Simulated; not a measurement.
Values are calculated unless marked as measured or tabulated.
Species: neutral thallium. Configuration: [Hg] 6p1. Code: a radial shooting solver on a logarithmic mesh with Libxc functionals. Model: scalar-relativistic Kohn-Sham, PBE, spin-polarised, spherical densities, point nucleus; open shells are filled with parallel spins first (spin-orbit coupling, left out, can overturn this in heavy ions).

Unscreened Slater integrals over Kohn-Sham orbitals (eV). They are taken over the spin-up orbitals.

F0(6p,6p): 6.4916
F2(6p,6p): 3.3399
F0(6p,6s): 7.6475
G1(6p,6s): 4.1972
F0(6p,5d): 8.3578
F2(6p,5d): 2.1959
G1(6p,5d): 0.92481
G3(6p,5d): 0.71980
F0(6p,5p): 8.5451
F2(6p,5p): 1.4808
G0(6p,5p): 0.22001
G2(6p,5p): 0.29198
F0(6s,6s): 9.8791
F0(6s,5d): 11.854
G2(6s,5d): 2.5918
F0(6s,5p): 12.405
G1(6s,5p): 0.83922
F0(5d,5d): 17.709
F2(5d,5d): 9.1174
F4(5d,5d): 6.0306
F0(5d,5p): 20.219
F2(5d,5p): 9.9972
G1(5d,5p): 12.059
G3(5d,5p): 7.4704
F0(5p,5p): 24.287
F2(5p,5p): 13.088

Derived for the open shells (J is the average intra-shell exchange parameter used in DFT+U). 6p: J = F2/5 = 0.6680 eV.

Run time: the calculation behind this needed 0.26 s of wall time on one thread (processor not recorded).
